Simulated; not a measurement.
Geometry optimisation, DFT PBE-D3(BJ), scalar-relativistic, plane waves, PAW.

input.yaml

```yaml
accuracy: low
crystal:
  lattice:
    - [10.04, 0.0, 0.0]
    - [-5.02, 8.694895, 0.0]
    - [0.0, 0.0, 13.0]
  atoms:
    - { symbol: B, position: [0.0, 0.0, 0.0769231] }
    - { symbol: "N", position: [0.1666667, 0.0833333, 0.0769231] }
    - { symbol: B, position: [0.0, 0.25, 0.0769231] }
    - { symbol: "N", position: [0.1666667, 0.3333333, 0.0769231] }
    - { symbol: B, position: [0.0, 0.5, 0.0769231] }
    - { symbol: "N", position: [0.1666667, 0.5833333, 0.0769231] }
    - { symbol: B, position: [0.0, 0.75, 0.0769231] }
    - { symbol: "N", position: [0.1666667, 0.8333333, 0.0769231] }
    - { symbol: B, position: [0.25, 0.0, 0.0769231] }
    - { symbol: "N", position: [0.4166667, 0.0833333, 0.0769231] }
    - { symbol: B, position: [0.25, 0.25, 0.0769231] }
    - { symbol: "N", position: [0.4166667, 0.3333333, 0.0769231] }
    - { symbol: B, position: [0.25, 0.5, 0.0769231] }
    - { symbol: "N", position: [0.4166667, 0.5833333, 0.0769231] }
    - { symbol: B, position: [0.25, 0.75, 0.0769231] }
    - { symbol: "N", position: [0.4166667, 0.8333333, 0.0769231] }
    - { symbol: B, position: [0.5, 0.0, 0.0769231] }
    - { symbol: "N", position: [0.6666667, 0.0833333, 0.0769231] }
    - { symbol: B, position: [0.5, 0.25, 0.0769231] }
    - { symbol: "N", position: [0.6666667, 0.3333333, 0.0769231] }
    - { symbol: B, position: [0.5, 0.5, 0.0769231] }
    - { symbol: "N", position: [0.6666667, 0.5833333, 0.0769231] }
    - { symbol: B, position: [0.5, 0.75, 0.0769231] }
    - { symbol: "N", position: [0.6666667, 0.8333333, 0.0769231] }
    - { symbol: B, position: [0.75, 0.0, 0.0769231] }
    - { symbol: "N", position: [0.9166667, 0.0833333, 0.0769231] }
    - { symbol: B, position: [0.75, 0.25, 0.0769231] }
    - { symbol: "N", position: [0.9166667, 0.3333333, 0.0769231] }
    - { symbol: B, position: [0.75, 0.5, 0.0769231] }
    - { symbol: "N", position: [0.9166667, 0.5833333, 0.0769231] }
    - { symbol: B, position: [0.75, 0.75, 0.0769231] }
    - { symbol: "N", position: [0.9166667, 0.8333333, 0.0769231] }
    - { symbol: C, position: [0.862258, 0.6398142, 0.1661538], spin: 1.0 }
    - { symbol: H, position: [0.8504912, 0.7360131, 0.1938462] }
    - { symbol: H, position: [0.7663459, 0.5315162, 0.1938462] }
    - { symbol: H, position: [0.9700512, 0.6509795, 0.1938462] }
magnetization:
  spin_polarized: true
basis:
  ecutwfc: 420.0
kpoints:
  mp_grid: { grid: [1, 1, 1] }
hamiltonian:
  xc: pbe
  dispersion: d3bj
scf:
  occupations: { method: fermi_dirac, width: 0.02 }
  lower_state_search: "off"
relax:
  f_tol: 0.08
  max_steps: 25
  adjacent_minimum: "off"
output:
  write_density: true
  write_potential: true
  elf: true
  volumetric_format: npy
```

Command:

```bash
$ dft run input.yaml --threads 2 --pin off --max-ram 5120MiB --backend cpu --events-out ev --progress --plain --runs-dir out
```

Question: Where does it end, and by what steps?

Answer: The forces met the threshold. The threshold is loose, so the end isn't yet a minimum. Limits of this set-up: coarse k mesh, slab without dipole correction, low accuracy level. After 11 steps the energy has fallen by 8.964 eV; C33 moved furthest, 1.83 Å. The start is strongly strained (largest force component 11 eV/Å), so its close contacts needn't be bonds. Parted: B7–C33, B29–C33, N30–C33.

| step | energy less start (eV) | largest force component (eV/Å) | accepted |
| --- | --- | --- | --- |
| 0 | 0.0000 | 11.034 | yes |
| 1 | -3.7315 | 7.027 | yes |
| 2 | -6.0090 | 4.457 | yes |
| 3 | -7.2839 | 2.327 | yes |
| 4 | -7.8954 | 1.728 | yes |
| 5 | -8.3520 | 1.086 | yes |
| 6 | -8.6421 | 0.753 | yes |
| 7 | -8.8118 | 0.416 | yes |
| 8 | -8.8894 | 0.384 | yes |
| 9 | -8.9427 | 0.140 | yes |
| 10 | -8.9568 | 0.176 | yes |
| 11 | -8.9636 | 0.035 | yes |

```xyz
36
Lattice="10.0400 0.0000 0.0000 -5.0200 8.6949 0.0000 0.0000 0.0000 13.0000" Properties=species:S:1:pos:R:3
B -0.031 0.029 0.812
N 1.223 0.754 0.817
B -1.287 2.203 0.814
N -0.032 2.927 0.817
B -2.542 4.377 0.788
N -1.287 5.101 0.806
B -3.797 6.549 0.789
N -2.542 7.275 0.806
B 2.478 0.029 0.816
N 3.733 0.754 0.821
B 1.223 2.203 0.819
N 2.478 2.927 0.818
B -0.032 4.376 0.815
N 1.223 5.101 0.818
B -1.287 6.550 0.810
N -0.032 7.275 0.820
B 4.988 0.029 0.820
N 6.243 0.754 0.819
B 3.734 2.203 0.816
N 4.988 2.928 0.807
B 2.479 4.377 0.812
N 3.734 5.101 0.798
B 1.223 6.550 0.818
N 2.479 7.275 0.817
B 7.498 0.029 0.818
N 8.753 0.754 0.818
B 6.243 2.203 0.810
N 7.498 2.927 0.805
B 4.989 4.377 0.789
N 6.244 5.101 0.761
B 3.734 6.550 0.803
N 4.988 7.275 0.799
C 5.698 5.329 3.961
H 5.000 6.157 3.881
H 5.334 4.307 3.940
H 6.763 5.523 4.042
```

Time of the run: 3.7 min on 2 threads of Intel(R) Xeon(R) Platinum 8259CL CPU @ 2.50GHz (Skylake/Cascade Lake), on a shared host, peak memory 1.3 GiB.
